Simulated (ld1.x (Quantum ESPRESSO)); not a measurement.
**Logarithmic derivatives: iron, PAW**

ld1.x (Quantum ESPRESSO) 7.5 input, shortened:

```
&input
   title='Fe', zed=26., rel=1, dft='PBESOL', iswitch=3,
   config='[Ar] 3d7 4s1 4p0'
 /
 &inputp
   pseudotype=3, lpaw=.true., tm=.true., lloc=-1, rcloc=1.90,
   nlcc=.true., rcore=0.80,
   which_augfun='BESSEL', rmatch_augfun=0.95
 /
6
4S  1  0   1.00   0.00  2.05  2.80  0.0
4S  1  0   0.00   0.10  2.05  2.80  0.0
4P  2  1   0.00   0.00  2.35  3.10  0.0
4P  2  1   0.00   1.40  2.35  3.10  0.0
3D  3  2   7.00   0.00  1.05  1.40  0.0
3D  3  2   0.00   0.45  1.05  1.40  0.0
 &test
   configts(1)='3d7 4s1 4p0'
 /
```

The phase is arctan(r·u′/u) with u = r·R(r), unwrapped; energies in Ry, scanned from -2 to 5 Ry. A pole is an energy at which the radial function vanishes at the test radius. The pseudo phase is shifted by a multiple of π to meet the all-electron one at the reference energy, and phase errors are pseudo minus all-electron; the curves can meet again beyond the range given. Levels narrower than the energy grid can be missing from the lists of poles.

| channel | radius (bohr) | reference energy (Ry) | poles, all-electron | poles, pseudo | unbroken range about the reference energy with phases within 0.05 rad | phase error 1 Ry above the reference energy (rad) |
| --- | --- | --- | --- | --- | --- | --- |
| s | 3.36 | -0.31 | 0.41, 4.86 | 0.41, 2.40 | below 1.8 | -0.000 |
| p | 3.36 | -0.06 | 1.11 | 1.11, 4.68 | below 2.7 | -0.000 |
| d | 3.36 | -0.28 | -0.23, 2.42 | -0.23, 2.42 | below 4.3 | -0.000 |

Phases in the p channel:

| E (Ry) | all-electron | pseudo |
| --- | --- | --- |
| -2.00 | 1.344 | 1.344 |
| -1.52 | 1.305 | 1.304 |
| -1.04 | 1.234 | 1.234 |
| -0.56 | 1.069 | 1.069 |
| -0.08 | 0.300 | 0.299 |
| 0.40 | -1.200 | -1.201 |
| 0.88 | -1.505 | -1.505 |
| 1.36 | -1.627 | -1.627 |
| 1.84 | -1.725 | -1.725 |
| 2.32 | -1.867 | -1.872 |
| 2.80 | -2.285 | -2.358 |
| 3.28 | -3.864 | -4.064 |
| 3.76 | -4.417 | -4.501 |
| 4.24 | -4.564 | -4.635 |
| 4.72 | -4.635 | -4.720 |

The run behind this took 0.93 s of wall time on one thread (processor not recorded).
